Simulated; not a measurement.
The numbers below are computed, except where a source is named.
Cu+, 28 electrons, occupied as [Ar] 3d10 (the NIST ground configuration). Code: a radial shooting solver on a logarithmic mesh with Libxc functionals. Model: scalar-relativistic Kohn-Sham, PBE, spin-polarised, spherical densities, point nucleus.

Normalised radial functions P(r) = r R(r), r in bohr:

```
   r/bohr * 3p (the largest magnitude, 1.24, reaches the edge; | marks zero)
 0.001731                             *
 0.001952                             *
 0.002218                             *
 0.002501                             *
 0.002842                             *
 0.003205                             *
 0.003613                             *
 0.004107                             *
  0.00463                             *
 0.005221                             *
 0.005934                             *
  0.00669                             *
 0.007604                             *
 0.008573                             *
 0.009666                             |*
  0.01099                             |*
  0.01239                             |*
  0.01397                             |*
  0.01587                             |*
   0.0179                             | *
  0.02034                             | *
  0.02293                             | *
  0.02586                             |  *
  0.02939                             |  *
  0.03314                             |   *
  0.03766                             |    *
  0.04246                             |     *
  0.04788                             |      *
  0.05441                             |       *
  0.06135                             |        *
  0.06917                             |         *
  0.07862                             |           *
  0.08864                             |            *
   0.1007                             |             *
   0.1136                             |             *
   0.1281                             |             *
   0.1456                             |             *
   0.1641                             |           *
   0.1851                             |         *
   0.2103                             |      *
   0.2371                             |  *
   0.2695                            *|
   0.3039                       *     |
   0.3426                 *           |
   0.3894            *                |
   0.4391        *                    |
    0.499    *                        |
   0.5626  *                          |
   0.6344  *                          |
    0.721   *                         |
   0.8129     *                       |
   0.9166        *                    |
    1.042            *                |
    1.175                *            |
    1.335                   *         |
    1.505                      *      |
    1.697                        *    |
    1.929                          *  |
    2.175                           * |
    2.452                            *|
    2.787                             *
    3.142                             *
    3.571                             *
    4.026                             *
```

3p: eigenvalue -80.794 eV, 1 radial node at r = 0.260 bohr, <r> = 0.751 bohr, 90 % of the charge inside 1.16 bohr.

Time and hardware: the run behind this took 0.15 s (wall time) on one thread of Arm Neoverse V2. The host was shared with other jobs.
